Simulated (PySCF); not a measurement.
Species: CF3CH(OH)CH3, C3H5F3O.
Z-matrix (Å and degrees, PBE0-D3(BJ)/def2-TZVP geometry), rows numbered from 1:
```
C 
C   1  1.5087
O   2  1.4022  1  108.45
C   2  1.5237  1  111.71  3  -121.45
F   4  1.3381  2  111.14  1   -65.38
F   4  1.3463  2  110.18  1   175.86
F   4  1.3325  2  113.00  1    56.00
H   1  1.0904  2  110.93  3   179.21
H   1  1.0899  2  109.09  3   -60.95
H   1  1.0905  2  110.13  3    58.20
H   2  1.0995  1  110.08  3   122.07
H   3  0.9619  2  108.95  1   179.20
```

Level: wB97X-D/pcSseg-2 in PySCF, non-relativistic, on one gas-phase PBE0-D3(BJ)/def2-TZVP geometry that isn't relaxed in the solvent. The solvent is an IEF-PCM continuum (cavity from Bondi-type radii × 1.2). Specific hydrogen bonds and non-electrostatic terms are outside this model.

Gas phase at wB97X-D/pcSseg-2: HOMO -10.68 eV, LUMO 2.24 eV, dipole 1.67 D.

Problem. What does the continuum do to the energy, the frontier levels and the dipole at wB97X-D/pcSseg-2 in chloroform?

Solution. 
```
   solvent      ε  E(solvent) − E(gas) (kcal/mol)  polarisation term (kcal/mol)  distortion of the solute (kcal/mol)  HOMO (eV)  LUMO (eV)  dipole (D)
chloroform  4.711                           -3.66                         -3.98                                 0.32     -10.56       2.54        1.96
```

The polarisation term is half the interaction of the solute with the surface charges that it induces; the rest is the cost of distorting the solute's density. The sum is the electrostatic part of solvation alone.

Problem. Which radius a makes the point-dipole formula ΔE = −[(ε − 1)/(2ε + 1)]·μ²/a³ give the value in chloroform, with the gas-phase dipole?

Solution. μ = 0.657 au and |ΔE| = 0.00584 Eh give a = 1.57 Å; the farthest nucleus lies 2.29 Å from the centroid of the nuclei, so such a sphere wouldn't even hold the nuclei. The formula assumes a rigid point dipole at the centre of a sphere.

On one thread, Arm Neoverse V2 (aarch64), on a shared host, this took 50 s of wall time and 1.5 GiB of memory at its peak. This is the whole shielding run at wB97X-D/pcSseg-2 in chloroform, SCF included.

wB97X-D is run here without its empirical dispersion term; that term would change no orbital, density or response property at a fixed geometry.
